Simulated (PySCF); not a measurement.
## `C[C@@H]1C=C1OC=O`: 4 charge schemes on one density

Compound: C5H6O2.
Geometry (GFN2-xTB, Å), atoms numbered from 1 in this order:
```xyz
13
C5H6O2 angstrom
C     -1.9165   -0.3002    0.8730
C     -0.8015    0.6804    0.5822
C     -0.2247    0.8130   -0.8155
C      0.5159    0.2116    0.0698
O      1.6486   -0.4261    0.4281
C      2.5925   -0.6234   -0.5011
O      2.5479   -0.2902   -1.6439
H     -1.8568   -0.6515    1.9017
H     -1.8538   -1.1582    0.2079
H     -2.8844    0.1771    0.7322
H     -0.8264    1.5619    1.2199
H     -0.3770    1.1603   -1.8062
H      3.4318   -1.1543   -0.0229
```

Density: PBE0/pcSseg-1 (PySCF); schemes: Mulliken, IAO, Hirshfeld and ESP-fitted. Isolated species at its GFN2-xTB geometry (one conformer only).

Problem. Give the atomic charges in each scheme.

Solution. In e; atoms taken as equivalent share a row and are averaged (×n: the atom named and its like, n in all):

| atom | environment | Mulliken | IAO | Hirshfeld | ESP-fitted |
| --- | --- | --- | --- | --- | --- |
| C1 | methyl carbon | -0.206 | -0.438 | -0.128 | -0.270 |
| C2 | allylic carbon | -0.220 | -0.098 | -0.035 | +0.091 |
| C3 | alkene CH carbon | -0.091 | -0.206 | -0.066 | -0.389 |
| C4 | vinylic carbon bearing oxygen | +0.216 | +0.166 | +0.059 | +0.313 |
| O5 | ester single-bonded oxygen | -0.402 | -0.283 | -0.075 | -0.410 |
| C6 | ester carbonyl carbon | +0.426 | +0.407 | +0.187 | +0.661 |
| O7 | ester carbonyl oxygen | -0.368 | -0.409 | -0.232 | -0.495 |
| H8/H9/H10 | methyl hydrogen | +0.112 | +0.143 | +0.040 | +0.077 |
| H11 | methine hydrogen | +0.118 | +0.118 | +0.029 | +0.014 |
| H12 | vinylic hydrogen | +0.087 | +0.180 | +0.075 | +0.230 |
| H13 | formyl hydrogen | +0.103 | +0.135 | +0.068 | +0.023 |

Mean size of the charges over all atoms: ESP-fitted 0.241 e, IAO 0.221 e, Mulliken 0.198 e, Hirshfeld 0.082 e. Each set sums to the total charge, 0, to within 0.001 e. The Hirshfeld scheme divides the density at each point in proportion to the densities of the neutral, spherically averaged free atoms.

Lowest charge. The schemes don't all agree: Mulliken O5 (-0.402); IAO C1 (-0.438); Hirshfeld O7 (-0.232); ESP-fitted O7 (-0.495).

Highest charge. All schemes agree: Mulliken C6 (+0.426); IAO C6 (+0.407); Hirshfeld C6 (+0.187); ESP-fitted C6 (+0.661).

Problem. How closely do the schemes follow one another over all atoms?

Solution. Correlation coefficient and root-mean-square difference: IAO with Hirshfeld 0.96, 0.154 e; Mulliken with IAO 0.93, 0.093 e; Mulliken with Hirshfeld 0.91, 0.145 e; Hirshfeld with ESP-fitted 0.90, 0.222 e; IAO with ESP-fitted 0.90, 0.138 e; Mulliken with ESP-fitted 0.88, 0.155 e.

Problem. Sum the charges by element.

Solution. 
```csv
element,atoms,Mulliken,IAO,Hirshfeld,ESP-fitted
C,5,+0.125,-0.170,+0.017,+0.406
O,2,-0.770,-0.692,-0.307,-0.905
H,6,+0.646,+0.862,+0.290,+0.499
```

Time and hardware: the PBE0/pcSseg-1 NMR shielding run behind this (13 atoms in its input) needed 18 s (wall time) on one thread of Arm Neoverse V1, with a peak memory of 0.71 GiB. The host was shared, so the time is rough.
